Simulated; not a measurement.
C5HMnO5⁺, that is MnH(CO)5 with one electron fewer. Total charge 1; doublet. Geometry PBE-D4/def2-SVP, that of the neutral singlet; atoms count from 1.

Cartesian coordinates in Å:
```
Mn 0.0349 0.0287 0.0018
H 1.2514 1.0290 0.0632
C -1.3803 -1.1348 -0.0698
O -2.2747 -1.8700 -0.1151
C -0.0029 0.3390 1.8088
O 0.0154 0.5676 2.9419
C 0.4405 0.0208 -1.7867
O 0.7362 0.0502 -2.9038
C 1.3519 -1.2180 0.2745
O 2.2177 -1.9643 0.4474
C -0.9177 1.5750 -0.2525
O -1.4725 2.5770 -0.4096
```

(1) Estimate the Mulliken populations from the PBE0/def2-TZVP orbitals of the program.

(2) Where does the spin sit?

(3) And the Mayer bond orders between heavy atoms (over 0.3)?

## Answers

(1) 
```json
{"atom": "Mn1", "charge (e)": "-0.08", "spin (α − β)": "1.18", "d electrons": "5.87"}
{"atom": "H2", "charge (e)": "0.12", "spin (α − β)": "-0.03", "d electrons": "–"}
{"atom": "C3", "charge (e)": "0.07", "spin (α − β)": "-0.09", "d electrons": "–"}
{"atom": "O4", "charge (e)": "0.04", "spin (α − β)": "0.07", "d electrons": "–"}
{"atom": "C5", "charge (e)": "0.19", "spin (α − β)": "-0.05", "d electrons": "–"}
{"atom": "O6", "charge (e)": "0.03", "spin (α − β)": "0.02", "d electrons": "–"}
{"atom": "C7", "charge (e)": "0.19", "spin (α − β)": "-0.05", "d electrons": "–"}
{"atom": "O8", "charge (e)": "0.03", "spin (α − β)": "0.02", "d electrons": "–"}
{"atom": "C9", "charge (e)": "0.19", "spin (α − β)": "-0.05", "d electrons": "–"}
{"atom": "O10", "charge (e)": "0.03", "spin (α − β)": "0.02", "d electrons": "–"}
{"atom": "C11", "charge (e)": "0.19", "spin (α − β)": "-0.05", "d electrons": "–"}
{"atom": "O12", "charge (e)": "0.03", "spin (α − β)": "0.02", "d electrons": "–"}
```
Mulliken values depend strongly on the basis.

(2) Summed by element: Mn 1.18, H -0.03, C -0.30, O 0.15, of 1 unpaired in all. Largest on single atoms: Mn1 1.18, C3 -0.09, O4 0.07.

(3) Mn1–C3 0.78 (1.83 Å); Mn1–C5 0.86 (1.83 Å); Mn1–C7 0.86 (1.83 Å); Mn1–C9 0.87 (1.83 Å); Mn1–C11 0.87 (1.83 Å); C3–O4 2.44 (1.16 Å); C5–O6 2.43 (1.16 Å); C7–O8 2.43 (1.16 Å); C9–O10 2.43 (1.16 Å); C11–O12 2.43 (1.16 Å).
